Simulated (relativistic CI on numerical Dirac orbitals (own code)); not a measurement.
# Level scheme of Og XIV

Method of calculation: Dirac-Coulomb-Breit CI, KLI orbitals optimised for each configuration, model QED, unscaled Slater integrals (own radial code, finite nucleus).

Configuration list (outside the closed core [Xe] 4f14 5d10 5f14): 6s²6p⁶6d⁵, 6s²6p⁶6d⁴7s, 6s²6p⁶6d⁴6f, 6s²6p⁵6d⁶, 6s²6p⁶6d⁴7p, 6s²6p⁶6d³7s7p, 6s²6p⁶6d³6f7s, 6s²6p⁶6d⁴8s, 6s6p⁶6d⁶, 6s²6p⁶6d³7s², 6s²6p⁶6d²6f7s², 6s²6p⁶6d²7s²7p, 6s²6p⁶6d²7s²8s, 6p⁶6d⁷, 6p⁵6d⁸. Double excitations out of closed p, d and f shells are left out; levels of such configurations are missing from the list, as are those of other unlisted configurations, and high levels can miss mixing partners.

The lowest level is 6s²6p⁶6d⁵ ⁴P5/2, with 27 % of that term; Hund's rules for 6s²6p⁶6d⁵ give ⁶S with J = 5/2, of which the calculation keeps J, while another term leads.

```
No.  Configuration  Term     J  E (cm⁻¹)    %  Next component (%)
  1      6s²6p⁶6d⁵    ⁴P   5/2         0   27               22 ²D
  2      6s²6p⁶6d⁵    ⁶S   5/2     50243   38               23 ²F
  3      6s²6p⁶6d⁵    ⁴G   7/2     66941   34               23 ²F
  4      6s²6p⁶6d⁵    ⁴D   3/2     67947   40               30 ⁴P
  5      6s²6p⁶6d⁵    ²H  11/2     71213   42               36 ⁴G
  6      6s²6p⁶6d⁵    ⁴G   9/2     76275   32               29 ²G
  7      6s²6p⁶6d⁵    ⁴D   5/2     78763   31               29 ²D
  8      6s²6p⁶6d⁵    ⁴P   1/2     80922   45               27 ²S
  9      6s²6p⁶6d⁵    ²F   7/2     86231   39               32 ²G
 10      6s²6p⁶6d⁵    ²D   3/2    104132   58               21 ⁴F
 11      6s²6p⁶6d⁵    ⁶S   5/2    116079   30               29 ²D
 12      6s²6p⁶6d⁵    ⁴D   7/2    127134   52               40 ⁴G
 13      6s²6p⁶6d⁵    ²I  11/2    130498   51               48 ⁴G
 14      6s²6p⁶6d⁵    ⁴G   9/2    131858   59               37 ²G
 15      6s²6p⁶6d⁵    ⁴D   1/2    133690   76               15 ²S
 16      6s²6p⁶6d⁵    ⁴P   3/2    137455   52               35 ⁴F
 17      6s²6p⁶6d⁵    ²F   5/2    138873   42               29 ⁴D
 18      6s²6p⁶6d⁵    ²I  13/2    139067  100                    
 19      6s²6p⁶6d⁵    ²H   9/2    148812   52               47 ⁴F
 20      6s²6p⁶6d⁵    ²G   7/2    149649   58               36 ²F
 21      6s²6p⁶6d⁵    ⁴F   5/2    151648   64               24 ²D
 22      6s²6p⁶6d⁵    ²D   3/2    153920   87                8 ⁴D
 23      6s²6p⁶6d⁵    ⁴P   1/2    159515   40               34 ²P
 24      6s²6p⁶6d⁵    ²G   7/2    161061   45               34 ²F
 25      6s²6p⁶6d⁵    ²G   9/2    172959   76               12 ²H
 26      6d⁴(3P)7s    ⁴P   1/2    187695   46               28 ⁶D
 27      6s²6p⁶6d⁵    ²P   3/2    189801   72               25 ²D
 28      6s²6p⁶6d⁵    ²D   5/2    191089   36               21 ⁴P
 29      6s²6p⁶6d⁵    ²D   5/2    196953   39               30 ²F
 30      6s²6p⁶6d⁵    ²F   7/2    205702   29               29 ⁴F
 31      6s²6p⁶6d⁵    ²D   3/2    208229   29               29 ⁴D
 32      6s²6p⁶6d⁵    ²H  11/2    210666   57               27 ²I
 33      6s²6p⁶6d⁵    ²G   9/2    218224   56               17 ²H
 34      6s²6p⁶6d⁵    ²D   5/2    223285   64               21 ²F
 35      6s²6p⁶6d⁵    ²G   7/2    226674   55               32 ²F
 36      6s²6p⁶6d⁵    ²P   1/2    236371   54               32 ²S
 37      6d⁴(5D)7s    ⁶D   3/2    236387   61               31 ⁴P
 38      6d⁴(5D)7s    ⁶D   5/2    254792   49               15 ⁴D
 39      6d⁴(3P)7s    ²P   1/2    257289   36               31 ⁴D
 40      6s²6p⁶6d⁵    ²D   3/2    257315   74               17 ²P
 41      6d⁴(3F)7s    ⁴F   9/2    259471   33               21 ²G
 42      6d⁴(3F)7s    ⁴F   7/2    259490   26               23 ⁶D
 43      6d⁴(1G)7s    ²G   7/2    271387   26               25 ⁴H
 44      6d⁴(5D)7s    ⁴D   3/2    273810   34               25 ⁴F
 45      6d⁴(3G)7s    ⁴G   5/2    278346   30               27 ²F
 46      6s²6p⁶6d⁵    ²D   5/2    283491   42               22 ²F
 47      6d⁴(5D)7s    ⁶D   5/2    309629   36               22 ²D
 48      6d⁴(5D)7s    ⁶D   9/2    310513   37               36 ⁴H
 49      6d⁴(5D)7s    ⁶D   1/2    312026   37               26 ⁴P
 50      6d⁴(5D)7s    ⁶D   7/2    312871   42               21 ⁴G
 51      6d⁴(3H)7s    ⁴H  11/2    321025   63               30 ⁴G
 52      6d⁴(3F)7s    ⁴F   3/2    321666   26               20 ⁶D
 53      6d⁴(3H)7s    ⁴H   7/2    326688   31               27 ⁴D
 54      6d⁴(3H)7s    ⁴H  13/2    327858   55               45 ²I
 55      6d⁴(5D)7s    ⁴D   5/2    330733   45               33 ⁴G
 56      6d⁴(5D)7s    ⁴D   3/2    330965   65               27 ⁴P
 57      6d⁴(3F)7s    ⁴F   5/2    333524   44               29 ⁴D
 58      6d⁴(3P)7p   ⁴D°   1/2    333573   37              25 ²P°
 59      6d⁴(3H)7s    ²H   9/2    334207   32               27 ⁴G
 60      6d⁴(3D)7s    ⁴D   1/2    338008   69               20 ²P
 61      6d⁴(3F)7s    ²F   7/2    338198   35               29 ⁴D
 62      6d⁴(3G)7s    ²G   9/2    339278   46               21 ⁴G
 63      6d⁴(1I)7s    ²I  11/2    340468   54               37 ²H
 64      6d⁴(3G)7s    ²G   7/2    345399   67               15 ⁴G
 65      6d⁴(3P)7s    ²P   3/2    347785   27               27 ²D
 66      6d⁴(3F)7s    ²F   5/2    348494   42               20 ²D
 67      6d⁴(3F)7s    ⁴F   3/2    354862   57               27 ²D
 68      6d⁴(3F)7s    ⁴F   9/2    355866   66               19 ²G
 69      6d⁴(3P)7s    ⁴P   5/2    355990   36               20 ²F
 70      6d⁴(3F)7s    ²F   7/2    371457   32               28 ²G
```

Energies count from the lowest computed level; ° marks odd parity. Percentages are summed over parent terms; the parents shown are those of the largest component, closed shells are left out there.

The mean weight of the leading LS term, summed over parents, in these 70 levels is 47 %, and that of the leading jj configuration (from the same eigenvectors) 91 %, so jj coupling describes them better and the LS labels are nominal.

At this charge energies of transitions that change n are usually good to better than 1 %, and those within a shell (Δn = 0) to a few per cent. Terms inside the open d or f shell come out 10 to 20 % too wide with unscaled integrals. Levels and lines within the n = 5 or 6 shells can be off by up to 10 % or somewhat more, and those that change n by about 2 %, since core polarisation is missing.

LS names give the leading component of a level, which can be under half, so a name can repeat, a term be missing and a line seem to break the LS rules.

The calculation behind this needed 2.7 s of wall time on one thread of Intel Xeon Platinum 8375C (Ice Lake). The host was shared with other jobs, which can slow a run.
